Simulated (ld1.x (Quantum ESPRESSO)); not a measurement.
PBE TM dataset for Np, scalar-relativistic all-electron reference.

Np (Z = 93), norm-conserving Troullier–Martins (Kleinman–Bylander form), made with ld1.x (Quantum ESPRESSO) 7.5 (PBE, scalar-relativistic). Core [Xe] 4f14 5d10, reference 5f4 6s2 6p6 6d1 7s0 7p0 (charge +2). Waves: 6s (bound): rc 1.45 bohr; 6p (bound): rc 3.24 bohr; 6d (bound): rc 3.75 bohr; 5f (bound): rc 1.80 bohr. Local part: all-electron potential smoothed inside 1.10 bohr (lloc = -2). Core correction: none.

(1) Estimate the cutoffs (Ry, on a coarse ladder) from which the occupation-weighted sum of valence levels, in a spherical-Bessel basis at the reference potential, stays within 10 and 1 mRy of its value at 400 Ry.

(2) Does the potential have ghost states?

Answers

(1) 90 Ry and 110 Ry.

(2) Ghost states, extra bound levels that the all-electron valence spectrum of the same l lacks: s at -169.6 eV, p at -44.7 eV. A true bound ghost makes a file unfit for plane-wave use. The logarithmic derivative shows an extra or strongly shifted pseudo pole above the reference energy (d near 0.66 Ry).

Its largest configuration-test error is -7.7 meV (5f4 6s2 6p6 6d0 7s0 7p0). 6 of 7 tests not solved or not reliable. Not counted: 5f4 6s2 6p6 6d1.5 7s1.5 7p0 (solver errors, printed error -1545 eV); 5f4 6s2 6p6 6d1 7s2 7p0 (solver errors, printed error -1442 eV); 5f3 6s2 6p6 6d1 7s2 7p0 (solver errors, printed error -1364 eV); 3 more.

The run behind this took 6.8 s of wall time on one thread (processor not recorded).
